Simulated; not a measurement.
Molecule: sum formula BNH₃, net charge 0, doublet state. It need not be the lowest isomer of its formula. SMILES: B[NH]

Atoms: B1, N2, H3, H4, H5. Bonds: B1-N2, B1-H3, B1-H4, N2-H5.

Optimised bond lengths (Å) and angles (degrees) at several levels: HF/def2-TZVP with the program; SVWN5/def2-TZVP with the program; PBE/def2-TZVP with the program; r2SCAN/def2-TZVP with the program; PBE0/def2-TZVP with the program; wB97X-V/def2-TZVP with the program; MP2/def2-TZVP with the program.

```tsv
coordinate	HF/def2-TZVP	SVWN5/def2-TZVP	PBE/def2-TZVP	r2SCAN/def2-TZVP	PBE0/def2-TZVP	wB97X-V/def2-TZVP	MP2/def2-TZVP
B1-N2	1.358	1.307	1.327	1.328	1.329	1.337	1.346
B1-H3	1.195	1.229	1.223	1.211	1.210	1.209	1.201
B1-H4	1.191	1.221	1.214	1.205	1.203	1.203	1.194
N2-H5	0.988	1.009	1.007	0.999	0.999	1.001	1.001
N2-B1-H3	118.1	120.7	119.6	119.2	118.7	118.3	117.3
N2-B1-H4	119.7	123.5	122.7	121.5	121.4	120.9	120.1
H3-B1-H4	122.2	115.7	117.7	119.3	119.9	120.8	122.6
B1-N2-H5	159.1	164.9	162.1	165.9	163.6	164.2	161.4
```
